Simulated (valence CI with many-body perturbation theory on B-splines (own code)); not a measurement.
**Rn LXXIV: electric-dipole lines**

Calculated by relativistic CI+MBPT: three valence electrons over a frozen Dirac-Fock core [Ne], a basis of 11 s, 11 p, 9 d, 7 f, 5 g, 2 h, 1 i functions for each j, with the one-electron correlation potential Σ1, the two-electron term Σ2, the three-electron term Σ3, Breit, model QED; selected CI, second order for the rest (own B-spline code, finite nucleus).

The last digits are not significant, and no measured levels were compared; by estimate large intervals hold to a few tenths of a per cent, small ones and those within an open d or f shell to about a per cent.

Lines 1 to 50 of 258 in falling wavelength, among levels below 183.66 Ry, chosen from the strongest by gf and those to the six lowest levels. Wavelengths and rates use the calculated energies. Electric multipoles are in the length gauge, E1 and E2 with the static RPA response of the core. Weak lines are less certain than strong ones. Lines between different terms over intervals too small for the method are left out, as are lines whose strength nearly cancels. The highest levels of a list are the least certain.

Levels are named by their leading jj configuration (3d3/2^4 stands for four electrons in 3d with j = 3/2), which in mixed levels can hold well under half, so a name can repeat and another be missing. Letters in brackets count levels of one name in rising energy.

```
λ vac (Å)                          Upper                          Lower   A (s⁻¹)  log gf  Branch %
    69.91     (3s 3p1/2 3p3/2) J=3/2 [a]             (3s^2 3p3/2) J=3/2  3.01e+09   -2.05       4.9
    67.25  (3p1/2 3p3/2 3d5/2) J=7/2 [b]     (3s 3p3/2 3d5/2) J=5/2 [b]  1.41e+10   -1.12       0.4
    66.30      (3p1/2 3p3/2 3d5/2) J=9/2     (3s 3p3/2 3d5/2) J=7/2 [b]  1.43e+10   -1.03       0.5
    61.99         (3s 3p1/2 3p3/2) J=5/2             (3s^2 3p3/2) J=3/2  2.26e+10   -1.11      99.6
    61.84         (3s 3p1/2 3d5/2) J=7/2             (3s^2 3d5/2) J=5/2  3.54e+10   -0.79       7.4
    60.40     (3s 3p1/2 3d3/2) J=3/2 [a]     (3s 3p1/2 3p3/2) J=3/2 [b]  2.23e+08   -3.31       0.1
    58.55      (3p1/2 3p3/2 3d5/2) J=9/2     (3s 3p3/2 3d5/2) J=7/2 [a]  1.68e+10   -1.06       0.6
    58.33     (3s 3p1/2 3d5/2) J=5/2 [b]             (3s^2 3d5/2) J=5/2  2.74e+10   -1.08       5.1
    57.66          (3p1/2 3d3/2^2) J=3/2             (3s 3d3/2^2) J=5/2  3.84e+10   -1.12       0.3
    57.54      (3p1/2 3p3/2 3d3/2) J=7/2     (3s 3p3/2 3d3/2) J=5/2 [a]  1.69e+10   -1.17       0.2
    57.49             (3s 3p1/2^2) J=1/2             (3s^2 3p1/2) J=1/2  6.01e+10   -1.23     100.0
    57.47      (3p1/2 3p3/2 3d3/2) J=7/2         (3s 3p3/2 3d3/2) J=7/2  2.70e+10   -0.97       0.4
    57.23  (3p1/2 3p3/2 3d5/2) J=5/2 [a]     (3s 3p3/2 3d5/2) J=3/2 [a]  3.88e+10   -0.94       0.9
    57.12         (3s 3p1/2 3d5/2) J=3/2             (3s^2 3d5/2) J=5/2  3.88e+10   -1.12       3.1
    55.85  (3p1/2 3p3/2 3d5/2) J=3/2 [b]         (3s 3p3/2 3d5/2) J=1/2  4.28e+10   -1.10       0.7
    55.71          (3p1/2^2 3p3/2) J=3/2     (3s 3p1/2 3p3/2) J=3/2 [b]  5.20e+10   -1.01       3.3
    55.68     (3s 3p1/2 3p3/2) J=3/2 [b]             (3s^2 3p3/2) J=3/2  3.91e+10   -1.14       1.7
    55.66          (3p1/2^2 3d5/2) J=5/2         (3s 3p1/2 3d5/2) J=3/2  5.22e+10   -0.84       8.4
    54.59  (3p1/2 3p3/2 3d5/2) J=3/2 [a]     (3s 3p3/2 3d5/2) J=5/2 [a]  6.04e+10   -0.97       1.1
    54.55          (3p1/2^2 3d5/2) J=5/2     (3s 3p1/2 3d5/2) J=5/2 [b]  5.25e+10   -0.85       8.4
    54.40     (3s 3p1/2 3d3/2) J=3/2 [a]         (3s 3p1/2 3p3/2) J=5/2  1.88e+10   -1.48       5.6
    53.60  (3p1/2 3p3/2 3d5/2) J=5/2 [a]     (3s 3p3/2 3d5/2) J=5/2 [a]  3.88e+10   -1.00       0.9
    53.52          (3p1/2 3p3/2^2) J=5/2             (3s 3p3/2^2) J=5/2  3.87e+10   -1.00       0.9
    53.45         (3s 3p1/2 3d3/2) J=5/2     (3s 3p1/2 3p3/2) J=3/2 [b]  1.43e+10   -1.43      34.6
    52.78  (3p1/2 3p3/2 3d5/2) J=7/2 [b]     (3s 3p3/2 3d5/2) J=7/2 [a]  3.45e+10   -0.94       1.1
    52.32         (3s 3p1/2 3p3/2) J=1/2             (3s^2 3p3/2) J=3/2  4.74e+10   -1.41       0.4
    52.31  (3p1/2 3p3/2 3d3/2) J=5/2 [a]          (3p1/2 3p3/2^2) J=5/2  4.28e+10   -0.98       1.0
    52.05          (3p1/2^2 3d3/2) J=3/2         (3s 3p1/2 3d3/2) J=5/2  1.07e+11   -0.76      49.4
    51.96  (3p1/2 3p3/2 3d5/2) J=5/2 [b]     (3s 3p3/2 3d5/2) J=7/2 [a]  5.24e+10   -0.90       0.8
    51.80          (3p1/2^2 3d5/2) J=5/2         (3s 3p1/2 3d5/2) J=7/2  9.78e+10   -0.63      15.7
    51.63  (3p1/2 3p3/2 3d5/2) J=7/2 [a]         (3s 3p3/2 3d5/2) J=9/2  7.52e+10   -0.62       1.2
    51.58          (3p1/2 3p3/2^2) J=3/2             (3s 3p3/2^2) J=5/2  7.95e+10   -0.90       0.7
    50.88  (3p1/2 3p3/2 3d3/2) J=5/2 [b]         (3s 3p3/2 3d3/2) J=7/2  8.35e+10   -0.71       0.8
    50.56          (3p1/2^2 3p3/2) J=3/2         (3s 3p1/2 3p3/2) J=5/2  8.27e+10   -0.90       5.2
    50.07          (3p1/2^2 3d3/2) J=3/2          (3p1/2^2 3p3/2) J=3/2  7.25e+10   -0.96      33.5
    50.01      (3p1/2 3p3/2 3d5/2) J=9/2         (3s 3p3/2 3d5/2) J=9/2  5.31e+10   -0.70       1.8
    49.48     (3s 3p1/2 3d3/2) J=3/2 [a]     (3s 3p1/2 3p3/2) J=3/2 [a]  2.25e+10   -1.48       6.7
    48.69         (3s 3p1/2 3d3/2) J=5/2         (3s 3p1/2 3p3/2) J=5/2  1.45e+10   -1.51      35.1
    48.57          (3p1/2 3d3/2^2) J=5/2  (3p1/2 3p3/2 3d3/2) J=5/2 [a]  2.76e+10   -1.23       1.4
    47.52          (3p1/2 3d3/2^2) J=3/2  (3p1/2 3p3/2 3d3/2) J=5/2 [b]  5.05e+10   -1.16       0.4
    46.75         (3s 3p1/2 3d3/2) J=1/2     (3s 3p1/2 3p3/2) J=3/2 [b]  1.94e+09   -2.90       0.0
    46.29          (3p1/2^2 3p3/2) J=3/2     (3s 3p1/2 3p3/2) J=3/2 [a]  7.51e+09   -2.02       0.5
    44.76     (3s 3p1/2 3d3/2) J=3/2 [b]     (3s 3p1/2 3p3/2) J=3/2 [b]  3.61e+09   -2.36       0.0
    44.72         (3s 3p1/2 3d3/2) J=5/2     (3s 3p1/2 3p3/2) J=3/2 [a]  1.43e+07   -4.59       0.0
    43.32             (3s^2 3d3/2) J=3/2             (3s^2 3p3/2) J=3/2  3.88e+07   -4.36       0.0
    41.37     (3s 3p1/2 3d3/2) J=3/2 [b]         (3s 3p1/2 3p3/2) J=5/2  9.57e+09   -2.01       0.1
    39.93         (3s 3p1/2 3d3/2) J=1/2     (3s 3p1/2 3p3/2) J=3/2 [a]  8.00e+09   -2.42       0.1
    38.47     (3s 3p1/2 3d3/2) J=3/2 [b]     (3s 3p1/2 3p3/2) J=3/2 [a]  1.63e+09   -2.84       0.0
    31.76     (3s 3p3/2 3d5/2) J=3/2 [a]             (3s 3p3/2^2) J=3/2  1.74e+11   -0.98       9.1
    31.29     (3s 3p1/2 3d5/2) J=5/2 [a]     (3s 3p1/2 3p3/2) J=3/2 [b]  2.41e+09   -2.67       0.4
```

Cost: the calculation behind this took 94 s (wall time) on one thread of Arm Neoverse V1. The host was shared, so the time is rough.
